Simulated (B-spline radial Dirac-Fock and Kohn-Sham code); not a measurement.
# Form factor and incoherent scattering function of Nb²⁹⁺

System: the Nb²⁹⁺ ion, [Ne] 3s2.

Input of the calculation (task.json; shells as n, l, electrons):

```json
{"items": [{
  "Z": 41,
  "q": 29,
  "cfg": [[1, 0, 2], [2, 0, 2], [2, 1, 6], [3, 0, 2]],
  "A": 93,
  "rrms": 4.324,
  "do": ["scatter"],
  "s": [0.0, 0.07, 0.08, 0.1, 0.12, 0.14, 0.17, 0.2, 0.23, 0.28, 0.33, 0.39, 0.46, 0.55, 0.65, 0.78, 0.92, 1.09, 1.3, 1.54, 1.83, 2.18, 2.58],
  "pz": [0, 0.1, 0.14, 0.21, 0.29, 0.42, 0.6, 0.87, 1.2, 1.8, 2.5, 3.7, 5.2, 7.5, 11.0, 15.0, 22.0, 32.0, 45.0, 65.0, 93.0],
  "hv_scatter": [1000, 10000, 17479.3, 20000, 30000, 50000, 100000, 1000000]
}]}
```

Launch: `python xray_run.py task.json out`

Calculated with a radial atomic solver, using Dirac-Fock densities. f₀ is the Fourier transform of the spherical electron density, S the Waller-Hartree incoherent function, and s = sin θ/λ. The electron scattering factor follows from the Mott-Bethe formula f_e = 0.023934 Å⁻¹·(Z − f₀)/s².

| s (Å⁻¹) | f₀ | S | f_e (Å) |
| --- | --- | --- | --- |
| 0 | 12.000 | 0.000 | – |
| 0.07 | 11.981 | 0.031 | 141.742 |
| 0.08 | 11.976 | 0.041 | 108.543 |
| 0.1 | 11.962 | 0.064 | 69.500 |
| 0.12 | 11.945 | 0.091 | 48.292 |
| 0.14 | 11.925 | 0.123 | 35.504 |
| 0.17 | 11.890 | 0.181 | 24.108 |
| 0.2 | 11.849 | 0.248 | 17.443 |
| 0.23 | 11.801 | 0.324 | 13.211 |
| 0.28 | 11.708 | 0.470 | 8.942 |
| 0.33 | 11.598 | 0.636 | 6.462 |
| 0.39 | 11.448 | 0.857 | 4.650 |
| 0.46 | 11.247 | 1.136 | 3.365 |
| 0.55 | 10.957 | 1.515 | 2.377 |
| 0.65 | 10.601 | 1.939 | 1.722 |
| 0.78 | 10.104 | 2.468 | 1.215 |
| 0.92 | 9.547 | 2.987 | 0.889 |
| 1.09 | 8.876 | 3.547 | 0.647 |
| 1.3 | 8.092 | 4.165 | 0.466 |
| 1.54 | 7.283 | 4.831 | 0.340 |
| 1.83 | 6.425 | 5.614 | 0.247 |
| 2.18 | 5.520 | 6.503 | 0.179 |
| 2.58 | 4.605 | 7.401 | 0.131 |

f₀ starts at the number of electrons, 12, and has fallen to half at s ≈ 1.99 Å⁻¹. The sum of ⟨r²⟩ over the electrons is 0.5206 bohr². For an ion f_e diverges as s goes to zero, because of the net charge.
